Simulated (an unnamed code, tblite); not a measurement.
Cost and result up the ladder for SnHMe2(nBu) (C6H16Sn) (23 atoms). Charge 0, multiplicity 1. Geometry: r2SCAN-D4/def2-SVP.

```xyz
23

Sn    1.531    0.617    0.846
H     1.176    0.612    2.537
C     3.441   -0.335    0.504
H     4.241    0.211    1.027
H     3.669   -0.346   -0.573
H     3.426   -1.372    0.871
C     1.606    2.660    0.139
H     0.638    3.159    0.295
H     1.842    2.676   -0.936
H     2.381    3.225    0.678
C    -0.042   -0.442   -0.215
C    -1.438    0.129    0.042
C    -2.554   -0.531   -0.779
C    -2.753   -2.015   -0.489
H     0.205   -0.397   -1.292
H     0.019   -1.504    0.077
H    -1.684    0.038    1.117
H    -1.443    1.213   -0.175
H    -3.499    0.009   -0.586
H    -2.339   -0.390   -1.855
H    -3.601   -2.425   -1.060
H    -1.863   -2.607   -0.754
H    -2.959   -2.186    0.582
```

The unnamed code on 4 threads of Intel Xeon on a shared host. Times are rough, summed over both states, and most runs start from the orbitals of an earlier one. PBE0-D4/def2-TZVP serves as the yardstick here, not as an exact answer. The other state is a doublet.

In the def2 sets Sn takes a core potential; there is no spin–orbit coupling. The xTB rows come from tblite. HOMO above LUMO, or a gap near zero within one spin, warns that the state may not be the lowest or that an electron is smeared out.

Raw xTB energies of ions are shifted by several eV.

| level | functions | wall time |
| --- | --- | --- |
| GFN1-xTB | 65 | – |
| GFN2-xTB | 49 | – |
| PBE-D4/def2-TZVP | 332 | 31 s |
| BLYP-D4/def2-TZVP | 332 | 33 s |
| PBE0-D4/def2-TZVP (with forces) | 332 | 99 s |

**Question.** Estimate what each level gives for the vertical IE (eV).

**Answer.** 
```csv
level,vertical IE (eV),difference from PBE0-D4/def2-TZVP (eV),remarks
GFN1-xTB,13.99,5.00,–
GFN2-xTB,13.13,4.13,–
PBE-D4/def2-TZVP,8.74,-0.26,gap within one spin near zero (+1 doublet)
BLYP-D4/def2-TZVP,8.66,-0.33,gap within one spin near zero (+1 doublet)
PBE0-D4/def2-TZVP (with forces),9.00,0.00,–
```
